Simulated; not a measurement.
Cf, 98 electrons, occupied as [Rn] 5f10 7s1 7p1 (not the ground configuration).

All-electron calculation, scalar-relativistic Kohn-Sham, PBEsol, spin-polarised, spherical densities, finite nucleus; open shells are filled with parallel spins first (spin-orbit coupling, left out, can overturn this in heavy ions); Fermi nuclear charge, rms radius 5.84 fm (estimated from 0.836 A^(1/3) + 0.57 fm). Program: a radial shooting solver on a logarithmic mesh with Libxc functionals.

Energy parts (eV):
total: -895397.29
kinetic: 1082194.41
electron-nucleus: -2293681.48
Hartree: 330302.45
exchange-correlation: -14212.67

Orbitals (lengths in bohr, moments of r in powers of bohr; r(90%) holds 90 % of the orbital's charge):
orbital  occ.  eigenvalue (eV)  r(90%)   <1/r>
1s up       1        -135445.1  0.0231   137.9
1s down     1        -135445.1  0.0231   137.9
2s up       1        -25961.21  0.0815   32.57
2s down     1        -25961.18  0.0815   32.57
2p up       3        -21066.35  0.0809   26.20
2p down     3        -21066.33  0.0809   26.20
3s up       1        -6686.518   0.198   11.93
3s down     1        -6686.014   0.198   11.93
3p up       3        -5347.298   0.210   10.16
3p down     3        -5346.767   0.210   10.16
3d up       5        -4293.839   0.198   9.354
3d down     5        -4293.414   0.198   9.355
4s up       1        -1764.991   0.413   5.228
4s down     1        -1764.647   0.413   5.228
4p up       3        -1328.498   0.453   4.519
4p down     3        -1328.199   0.453   4.519
4d up       5        -927.5782   0.479   4.079
4d down     5        -927.2448   0.479   4.079
4f up       7        -516.9154   0.485   3.741
4f down     7        -516.4138   0.485   3.741
5s up       1        -403.5153   0.831   2.407
5s down     1        -401.9607   0.830   2.412
5p up       3        -264.5290   0.948   2.053
5p down     3        -262.5612   0.947   2.058
5d up       5        -128.9566    1.12   1.720
5d down     5        -126.6546    1.12   1.724
6s up       1         -58.6962    1.85   1.020
6s down     1         -56.5745    1.86   1.013
6p up       3         -26.5168    2.40  0.7838
6p down     3         -24.8987    2.42  0.7760
5f up       7          -6.6589    1.93   1.140
7s up       1          -5.4544    5.56  0.3291
5f down     3          -4.4090    1.98   1.127
7s down     0          -4.2020    5.51  0.3311
7p up       1          -1.8989    8.31  0.2193

The highest occupied level is 7p up at -1.899 eV. The configuration is held as typed, so some empty levels lie below it. The electron density at the nucleus is 1.148e+07 e/bohr^3 (large components only). The spin density at the nucleus is 223.5 e/bohr^3 (1s 0.6, 2s -2.3, 3s -15.1, 4s 13.2, 5s -53.3, 6s 43.0, 7s 237.4). Spin moment in Bohr magnetons: 6. The density falls to 0.001 e/bohr^3 at r = 5.27 bohr. Summed over all electrons, <r^2> = 106.9 bohr^2, which gives a Langevin (diamagnetic) susceptibility term of -84.6 x 10^-6 cm^3/mol.

Run time: the run behind this took 0.39 s on one thread (processor not recorded).
